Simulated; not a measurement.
Values are calculated unless marked as measured or tabulated.
Species: Nd II. Configuration: [Kr] 4d10 4f4 5s1.75 5p6 6s1 5d0.25 (fractional occupations, a model configuration). Level of theory: Dirac Kohn-Sham, PW91, spin-unpolarised, spherical densities, finite nucleus; open shells fill j = l - 1/2 first; Fermi nuclear charge, rms radius 4.9123 fm (a radial shooting solver on a logarithmic mesh with Libxc functionals).

Radial electron density D(r) = 4 pi r^2 rho(r):

```
   r/bohr * D(r) (the largest magnitude, 104, reaches the edge; | marks zero)
 0.001533 |  *
 0.001799 |   *
 0.002095 |     *
 0.002439 |      *
 0.002839 |        *
 0.003305 |          *
 0.003848 |             *
 0.004479 |                *
 0.005215 |                   *
 0.006071 |                       *
 0.007124 |                           *
 0.008294 |                               *
 0.009655 |                                   *
  0.01124 |                                      *
  0.01309 |                                        *
  0.01523 |                                          *
  0.01773 |                                          *
  0.02065 |                                         *
  0.02403 |                                       *
   0.0282 |                                     *
  0.03283 |                                     *
  0.03822 |                                      *
   0.0445 |                                          *
   0.0518 |                                               *
  0.06031 |                                                   *
  0.07021 |                                                      *
  0.08174 |                                                     *
  0.09515 |                                                 *
   0.1117 |                                           *
     0.13 |                                        *
   0.1513 |                                         *
   0.1762 |                                             *
   0.2051 |                                               *
   0.2388 |                                            *
    0.278 |                                   *
   0.3236 |                        *
   0.3767 |                  *
   0.4421 |                  *
   0.5146 |                    *
   0.5991 |                    *
   0.6975 |                 *
    0.812 |            *
   0.9453 |        *
      1.1 |     *
    1.281 |    *
    1.491 |   *
     1.75 |  *
    2.038 | *
    2.372 |*
    2.761 |*
    3.215 *
    3.742 *
    4.357 *
    5.072 *
    5.905 *
    6.929 *
    8.067 *
    9.391 *
    10.93 *
```

D(r) has 4 maxima, at r = 0.0165, 0.0731, 0.205, 0.567 bohr, and minima at 0.0321, 0.135, 0.411 bohr, inside which lie 2.02, 11.23, 29.12 electrons.

The run behind this took 0.16 s of wall time on one thread (processor not recorded).
